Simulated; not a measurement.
`N=C(F)[SiH3]`. The species carries charge 0 and has multiplicity 1. Geometry: relaxed with PBE0-D4/def2-TZVP. It is one conformer, not always the lowest.

```xyz
8

N    -0.587    1.755    0.383
C    -0.050    0.663    0.660
F     0.428    0.515    1.912
Si    0.232   -0.892   -0.395
H    -0.913    1.766   -0.580
H    -0.457   -2.040    0.241
H    -0.339   -0.611   -1.735
H     1.687   -1.156   -0.487
```

What is the dipole moment at ωB97M-V/def2-TZVPP? (An estimate is asked.)

The program gave: 2.99 D, with components (-0.07, -1.79, -2.40) D in this frame, pointing from negative to positive charge.

And with PBE, r2SCAN, B3LYP? (Estimate.)

The program gave: PBE 2.69 D, r2SCAN 2.82 D, B3LYP 2.94 D.

Give the Mulliken charges with ωB97M-V, PBE, r2SCAN in def2-TZVPP. (An estimate is asked.)

The calculation gave: 
```tsv
atom	ωB97M-V	PBE	r2SCAN
N1	-0.15	-0.15	-0.23
C2	0.08	0.07	0.13
F3	-0.18	-0.14	-0.18
Si4	0.14	0.16	0.26
H5	0.13	0.17	0.17
H6	0.00	-0.03	-0.05
H7	-0.01	-0.04	-0.06
H8	0.00	-0.03	-0.05
```

B3LYP here is the variant with VWN-RPA as its local correlation; programs differ in this.

Wall-clock times of runs on this molecule (8 atoms): PBE0-D4/def2-TZVPP single point, 2.2 s; B97M-V/def2-TZVPP single point, 6.5 s; PBE0-D4/def2-TZVP relaxation, 19 s; PBE0-D4/def2-TZVP vibrational analysis, 77 s. They ran on 2 threads of Arm Neoverse V2. The hosts were shared, so the times are rough. The program was a development build.
